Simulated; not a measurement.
**Molecular dynamics of AlH9N2O**

Input file:

```yaml
crystal:
  periodic: [false, false, false]
  atoms:
    - { symbol: Al, position_ang: [-1.526285, -0.362373, -0.728088] }
    - { symbol: "N", position_ang: [0.369611, -1.089886, -0.59792] }
    - { symbol: H, position_ang: [-1.718657, -0.126041, -2.303884] }
    - { symbol: H, position_ang: [-2.3994, -1.49888, -0.005456] }
    - { symbol: H, position_ang: [0.560157, 1.214306, 0.960794] }
    - { symbol: O, position_ang: [-1.156298, 1.067608, 0.235445] }
    - { symbol: H, position_ang: [0.89629, -0.435889, 0.019376] }
    - { symbol: "N", position_ang: [1.537764, 1.069798, 1.233767] }
    - { symbol: H, position_ang: [0.8441, -1.125849, -1.500231] }
    - { symbol: H, position_ang: [0.414789, -2.022682, -0.187619] }
    - { symbol: H, position_ang: [-1.801513, 1.747479, 0.436234] }
    - { symbol: H, position_ang: [2.24711, 1.220028, 0.532237] }
    - { symbol: H, position_ang: [1.732331, 0.342379, 1.905345] }
basis:
  gaussian: { orbitals: def2-SVP }
hamiltonian:
  xc: pbe0
  dispersion: d4
md:
  timestep: 0.5
  n_steps: 200
  ensemble: nve
  temperature: 300.0
  initial_velocities: maxwell_boltzmann
  seed: 4038
```

Launched with:

```bash
$ dft run input.yaml --threads 2 --pin off --max-ram 3072MiB --backend cpu --events-out ev --progress --plain --runs-dir out
```

It starts at the highest image of a converged band. Of that band: The top lies less than 8 meV above the higher end, about what the thresholds resolve: that end is a shoulder or a very shallow well. A vibrational analysis at the climbing image gives one clearly imaginary mode, 402i cm⁻¹: a first-order saddle point.

Output, in part (step lines, the closing report, with atoms numbered from 0):

```
md step     0: t =     0.00 fs  T =   300.0 K  F+E_penalty+E_count = -11758.13590621 eV  E_kin = 0.426558 eV  conserved = -11757.70934821 eV  (25 SCF iters)
md step    33: t =    16.50 fs  T =   128.6 K  F+E_penalty+E_count = -11757.89065464 eV  E_kin = 0.182909 eV  conserved = -11757.70774592 eV  (27 SCF iters)
md step    34: t =    17.00 fs  T =   139.4 K  F+E_penalty+E_count = -11757.90596366 eV  E_kin = 0.198198 eV  conserved = -11757.70776534 eV  (27 SCF iters)
md step    35: t =    17.50 fs  T =   151.0 K  F+E_penalty+E_count = -11757.92246676 eV  E_kin = 0.214757 eV  conserved = -11757.70771008 eV  (28 SCF iters)
md step    36: t =    18.00 fs  T =   164.0 K  F+E_penalty+E_count = -11757.94084615 eV  E_kin = 0.233156 eV  conserved = -11757.70769031 eV  (28 SCF iters)
md step    37: t =    18.50 fs  T =   178.3 K  F+E_penalty+E_count = -11757.96133021 eV  E_kin = 0.253562 eV  conserved = -11757.70776829 eV  (25 SCF iters)
md step    38: t =    19.00 fs  T =   193.3 K  F+E_penalty+E_count = -11757.98272286 eV  E_kin = 0.274798 eV  conserved = -11757.70792459 eV  (28 SCF iters)
md step    39: t =    19.50 fs  T =   207.1 K  F+E_penalty+E_count = -11758.00261573 eV  E_kin = 0.294519 eV  conserved = -11757.70809672 eV  (27 SCF iters)
[... lines left out ...]
md step   197: t =    98.50 fs  T =   125.6 K  F+E_penalty+E_count = -11757.88549399 eV  E_kin = 0.178561 eV  conserved = -11757.70693252 eV  (28 SCF iters)
md step   198: t =    99.00 fs  T =   129.8 K  F+E_penalty+E_count = -11757.89185897 eV  E_kin = 0.184539 eV  conserved = -11757.70731957 eV  (28 SCF iters)
md step   199: t =    99.50 fs  T =   140.1 K  F+E_penalty+E_count = -11757.90705826 eV  E_kin = 0.199171 eV  conserved = -11757.70788727 eV  (28 SCF iters)
md step   200: t =   100.00 fs  T =   150.5 K  F+E_penalty+E_count = -11757.92224269 eV  E_kin = 0.213937 eV  conserved = -11757.70830521 eV  (25 SCF iters)
Total energy: -11757.92227523 eV, -432.0956738089 hartree
Atom 0 at    -1.609341    -0.463194    -0.590138 Å, force     0.542181     0.759683     0.011309 eV/Å
Atom 1 at     0.355629    -1.047490    -0.858345 Å, force     0.043946     0.631083     1.247286 eV/Å
Atom 2 at    -2.123437    -0.481428    -2.101014 Å, force    -0.134258    -0.044533    -0.052469 eV/Å
Atom 3 at    -2.224531    -1.488953     0.480767 Å, force     0.084243     0.086626     0.007820 eV/Å
Atom 4 at     0.689837     1.385806     1.068581 Å, force    -0.139509    -0.412558    -0.291777 eV/Å
Atom 5 at    -1.023604     1.154561    -0.036224 Å, force    -0.096969    -0.979971    -0.138567 eV/Å
Atom 6 at     0.844255    -0.420627    -0.166711 Å, force    -0.315816    -0.403362    -0.724900 eV/Å
Atom 7 at     1.568299     1.133730     1.519237 Å, force     0.778907     0.294126     0.059889 eV/Å
Atom 8 at     0.683375    -0.852481    -1.798362 Å, force     0.150703     0.114828    -0.145619 eV/Å
Atom 9 at     0.604898    -2.000328    -0.610516 Å, force    -0.020523    -0.233806    -0.082919 eV/Å
Atom 10 at    -1.634827     1.840073     0.222042 Å, force    -0.227209     0.218127     0.056490 eV/Å
Atom 11 at     2.304585     0.826224     0.905093 Å, force     0.202058     0.553040    -0.888208 eV/Å
Atom 12 at     1.518106     0.347641     2.128279 Å, force    -0.867754    -0.583281     0.941666 eV/Å
Dipole moment:     0.650144    -0.455209    -0.184950 e Å
```

The steps, from the saved trajectory:

| time (fs) | T (K) | potential energy less start (eV) | conserved less start (meV/atom) |
| --- | --- | --- | --- |
| 0 | 300 | 0.000 | 0.00 |
| 3 | 190 | 0.159 | 0.18 |
| 6 | 149 | 0.216 | 0.16 |
| 9 | 194 | 0.151 | 0.06 |
| 12 | 158 | 0.204 | 0.13 |
| 15 | 111 | 0.270 | 0.16 |
| 18 | 164 | 0.195 | 0.13 |
| 21 | 225 | 0.108 | 0.07 |
| 24 | 166 | 0.193 | 0.12 |
| 27 | 119 | 0.260 | 0.16 |
| 30 | 171 | 0.184 | 0.08 |
| 33 | 157 | 0.205 | 0.09 |
| 36 | 123 | 0.254 | 0.13 |
| 39 | 159 | 0.202 | 0.15 |
| 42 | 219 | 0.116 | 0.07 |
| 45 | 160 | 0.200 | 0.10 |
| 48 | 99 | 0.289 | 0.22 |
| 51 | 185 | 0.165 | 0.07 |
| 54 | 160 | 0.200 | 0.08 |
| 57 | 76 | 0.321 | 0.20 |
| 60 | 151 | 0.213 | 0.09 |
| 63 | 187 | 0.162 | 0.07 |
| 66 | 134 | 0.238 | 0.11 |
| 69 | 115 | 0.266 | 0.15 |
| 72 | 177 | 0.176 | 0.08 |
| 75 | 170 | 0.185 | 0.05 |
| 78 | 103 | 0.282 | 0.17 |
| 81 | 164 | 0.194 | 0.12 |
| 84 | 204 | 0.137 | 0.08 |
| 87 | 149 | 0.217 | 0.12 |
| 90 | 140 | 0.229 | 0.14 |
| 93 | 183 | 0.169 | 0.13 |
| 96 | 198 | 0.145 | 0.06 |
| 99 | 130 | 0.244 | 0.16 |

All steps were run. The conserved energy stayed within 0.22 meV per atom of its start (net change 0.08 meV per atom), so the integration is sound. A run of 0.1 ps of so small a system gives no equilibrium averages. The orbitals stay closed-shell, which can raise the energy where a bond breaks towards radicals; this wasn't checked here.

The same pairs are bonded in the first frame and the last. Pairs count as bonded within 1.25 times the sum of covalent radii (0.12 Å more for H–H).

Last frame:

```xyz
13
Properties=species:S:1:pos:R:3
Al -1.609 -0.463 -0.590
N 0.356 -1.048 -0.858
H -2.123 -0.481 -2.101
H -2.224 -1.489 0.481
H 0.690 1.386 1.069
O -1.024 1.155 -0.036
H 0.844 -0.421 -0.167
N 1.568 1.134 1.519
H 0.683 -0.853 -1.798
H 0.605 -2.000 -0.611
H -1.635 1.840 0.222
H 2.305 0.826 0.905
H 1.518 0.348 2.128
```

Run time: 4.6 min on 2 threads of Intel(R) Xeon(R) 6975P-C (Granite Rapids) (shared host), peak memory 0.23 GiB.
